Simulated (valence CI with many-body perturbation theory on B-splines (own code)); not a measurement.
Values are calculated unless marked as measured or tabulated.
## Run record, Rf

Method: configuration interaction combined with many-body perturbation theory (CI+MBPT): four valence electrons over a frozen Dirac-Fock core [Rn] 5f14, radial functions for each j: 5 s, 5 p, 3 d, 3 f, with the one-electron correlation potential Σ1 (screened to all orders), the two-electron term Σ2, the three-electron term Σ3, Breit, model QED; selected single and double excitations, second order for the rest, scaled by the run's own slope (own B-spline code, finite nucleus).

Command, and the settings that its task file holds:

```sh
python run_cv.py task.json out
```

```
atom Rf  Z=104  mass_number=267  rms_radius_fm=5.9532
core [Rn] 5f14
valence 6d2 7s2
avg = 1
basis = S
breit = 1
cap = 10000
capref = 1200
cscale = 1
de = 0.0
dress = 0
eps = 2e-08
extrap = 1
h = 0.27
hh = 1
l2 = 3
lcore = 6
maxit = 60
n2 = 5
natural = 0
nlev = 20
nno = [2, 2, 1, 1, 0]
nroot = 26
nsp = [3, 3, 2, 2, 0]
pt2 = 1
qed = 1
rpa = 1
s1 = 1
s2 = 1
s3 = 1
screen = 1
tol = 2e-05
whole = 1
```

It took 65 s on 1 thread of Arm Neoverse V2, with other jobs on the host.

Log. The first blocks belong to the next ion, which gives the ionisation energy. Fields: 2J, parity (1 odd), roots, reference size, generating configurations, candidates as configurations/state functions, variational space P, stored matrix elements, Davidson steps; e2 is the range of second-order energies in hartree. The first line gives the box (bohr), its intervals, the orbitals and the steps of their self-consistent field. Window is the range of levels sought, series limit the energy at which the first omitted orbital would enter, core excitation an estimate of the first excitation out of the core, left out the lowest levels not solved, and shifts from estimates the range by which levels moved from their first estimate, all in cm⁻¹.

```
rmax 49.2 intervals 67 orbitals 27 references ['6d2 7s2', '6d 7s2 7p'] scf 13 t 1.9
2J=3 par=0 roots 2 ref 54 generators 15 cand 1082/2110 P 185/351 nnz 0 it 0
2J=3 par=0 roots 2 ref 54 generators 32 cand 1442/2897 P 374/741 nnz 0 it 0
   second order: generators 54 cand 1253/2507 e2 -0.00000 -0.00000
reference levels 280, estimated 63, window 21545 1/cm; series limit 43635, core excitation 124811
2J=4 par=0 roots 5 ref 39 generators 33 cand 2711/13773 P 725/2550 nnz 9.3e+05 it 4
2J=4 par=0 roots 5 ref 39 generators 77 cand 5391/29838 P 1140/4354 nnz 2.2e+06 it 7
   second order: generators 171 cand 6813/37811 e2 -0.00002 -0.00001
2J=4 par=1 roots 6 ref 38 generators 43 cand 4041/21552 P 779/2725 nnz 1e+06 it 7
2J=4 par=1 roots 6 ref 38 generators 102 cand 6237/34639 P 1248/4635 nnz 2.4e+06 it 10
   second order: generators 173 cand 6039/34639 e2 -0.00002 -0.00001
2J=6 par=0 roots 2 ref 28 generators 13 cand 1796/9151 P 406/1677 nnz 0 it 3
2J=6 par=0 roots 2 ref 28 generators 35 cand 4395/26262 P 640/2800 nnz 1.2e+06 it 5
   second order: generators 77 cand 6115/35195 e2 -0.00002 -0.00002
2J=0 par=0 roots 3 ref 13 generators 42 cand 4102/7254 P 840/1252 nnz 0 it 0
2J=0 par=0 roots 3 ref 13 generators 76 cand 4923/8683 P 1241/1896 nnz 0 it 8
   second order: generators 151 cand 6303/11194 e2 -0.00001 -0.00000
2J=2 par=0 roots 3 ref 28 generators 21 cand 2585/10227 P 625/1907 nnz 0 it 7
2J=2 par=0 roots 3 ref 28 generators 50 cand 5005/20416 P 939/2963 nnz 1.1e+06 it 6
   second order: generators 115 cand 6773/28217 e2 -0.00002 -0.00001
2J=8 par=0 roots 3 ref 18 generators 18 cand 1553/7383 P 518/1697 nnz 0 it 4
2J=8 par=0 roots 3 ref 18 generators 35 cand 3168/17490 P 780/2757 nnz 1.1e+06 it 6
   second order: generators 84 cand 5231/28743 e2 -0.00002 -0.00001
2J=2 par=1 roots 3 ref 30 generators 31 cand 3366/13146 P 745/2150 nnz 0 it 4
2J=2 par=1 roots 3 ref 30 generators 75 cand 5745/23738 P 1118/3476 nnz 1.4e+06 it 8
   second order: generators 147 cand 6085/25361 e2 -0.00002 -0.00002
2J=6 par=1 roots 4 ref 33 generators 31 cand 3461/19597 P 762/2586 nnz 9.4e+05 it 5
2J=6 par=1 roots 4 ref 33 generators 80 cand 6097/36756 P 1189/4218 nnz 2e+06 it 9
   second order: generators 144 cand 6223/38027 e2 -0.00003 -0.00002
2J=0 par=1 roots 2 ref 11 generators 19 cand 2401/3964 P 677/1001 nnz 0 it 0
2J=0 par=1 roots 2 ref 11 generators 45 cand 4520/8032 P 1064/1616 nnz 0 it 6
   second order: generators 86 cand 4800/8506 e2 -0.00001 -0.00001
2J=8 par=1 roots 2 ref 21 generators 19 cand 2739/13849 P 523/1636 nnz 0 it 3
2J=8 par=1 roots 2 ref 21 generators 45 cand 4963/27511 P 786/2583 nnz 9.1e+05 it 5
   second order: generators 82 cand 5407/30321 e2 -0.00002 -0.00002
left out: unestimated 33789, estimated 27035, shifts from estimates -6 to 2
operators 9.5
```

The Davidson iterations converged. The settings are bad on purpose, so the numbers may not be properties of the ion.

For open d shells near neutrality this method errs by about 400 cm⁻¹ on average, and by 1,000 to 3,000 in the worst levels.

```yaml
Valence_energy: -2.770267 hartree
Ionisation_energy: "6.2922 eV (NIST: 6.02 ± 0.04 eV (theoretical))"
Reference_configurations_for_the_orbitals: 6d2 7s2, 6d 7s2 7p
Radial_orbitals: 27
Box_radius: 49.23 bohr
Largest_variational_space: 4635
Lowest_levels: 6d²7s² ³F_2 0.0, 6d7s²7p ³F°_2 2587, 6d²7s² ³F_3 4811, 6d²7s² ³P_0 5047, 6d²7s² ³P_2 7264, 6d²7s² ³P_1 7762, 6d²7s² ³F_4 8653, 6d7s²7p ³D°_1 9656, 6d7s²7p ³P°_2 [a] 11353, 6d7s²7p ³F°_3 11503, 6d²7s² ¹D_2 13444, 6d²7s² ¹G_4 15183, 6d7s²7p ³D°_2 15219, 6d7s²7p ³P°_1 17626 cm⁻¹
```

Names give the largest LS component (configuration and term), which can be under half, so a name can repeat, a term be missing and a line seem to break the LS rules; names also repeat where a configuration has a term twice. Letters in brackets count levels of one name in rising energy.
